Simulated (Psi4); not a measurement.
Intended: gold atom (Au), doublet (core potentials on Au), HF/def2-SVP in Psi4.

Input for Psi4:
```
memory 2 GB

molecule {
0 2
  Au    0.00000000    0.00000000    0.00000000
}

set basis def2-svp
set reference uhf
set scf_type rijcosx

energy('scf')
print_variables()
```

Output, abridged:

```
Traceback (most recent call last):
  File "psi4", line 375, in <module>
  File "<string>", line 22, in <module>

RuntimeError:
Fatal Error: RIJCOSX is not a valid choice
The most recent 5 function calls were:

psi::PsiException::PsiException(std::__cxx11::basic_string<char, std::char_traits<char>, std::allocator<char> >, char const*, int)
psi::Data::assign(std::__cxx11::basic_string<char, std::char_traits<char>, std::allocator<char> >)
psi::Options::set_global_str(std::__cxx11::basic_string<char, std::char_traits<char>, std::allocator<char> > const&, std::__cxx11::basic_string<char, std::char_traits<char>, std::allocator<char> > const&)

Printing out the relevant lines from the Psithon --> Python processed input file:
      Au    0.00000000    0.00000000    0.00000000
    """)
    core.IO.set_default_namespace("")
    core.set_global_option("BASIS", "def2-svp")
    core.set_global_option("REFERENCE", "uhf")
--> core.set_global_option("SCF_TYPE", "rijcosx")
    energy('scf')
    print_variables()

!----------------------------------------------------------------------------------!
!                                                                                  !
! Fatal Error: RIJCOSX is not a valid choice                                       !
! The most recent 5 function calls were:                                           !
! psi::PsiException::PsiException(std::__cxx11::basic_string<char,                 !
!     std::char_traits<char>, std::allocator<char> >, char const*, int)            !
! psi::Data::assign(std::__cxx11::basic_string<char, std::char_traits<char>,       !
!     std::allocator<char> >)                                                      !
! psi::Options::set_global_str(std::__cxx11::basic_string<char,                    !
!     std::char_traits<char>, std::allocator<char> > const&,                       !
!     std::__cxx11::basic_string<char, std::char_traits<char>,                     !
!     std::allocator<char> > const&)                                               !
!                                                                                  !
!----------------------------------------------------------------------------------!
```

Problem. Diagnose this run.

Solution. scf_type has a value that isn't offered. The program stops before any SCF cycle: `Fatal Error: RIJCOSX is not a valid choice`. Mend: df, pk, direct or cd, or the default.
```diff
 set reference uhf
-set scf_type rijcosx
```
The mended run converges to -134.78515 Eh.
